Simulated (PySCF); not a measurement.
Electron correlation in At²⁺ (astatine, charge +2)

[Xe] 4f14 5d10 6s1 6p4, high-spin 4P determinant (an excited configuration). Computed with PySCF 2.14 in x2c-TZVPPall, with the spin-free X2C one-electron Hamiltonian (Gaussian nucleus). Frozen: [Xe] 4f14 5d10; 5 electrons correlated.

```csv
level,correlation energy (mhartree)
CCSD,-92.87
(T),-7.27
CCSD(T),-100.14
```

Diagnostics: T1 = 0.015, D1 = 0.0308, largest double amplitude 0.296.

Q: Is a single reference adequate?

A: Not fully. Spin-orbit coupling is strong in this species (close to jj coupling), so the high-spin LS determinant is a model state, not a physical level. A double-excitation amplitude exceeds 0.15, a sign of near-degeneracy.

Spin-orbit coupling is strong in this species, so the high-spin LS determinant is a model state.
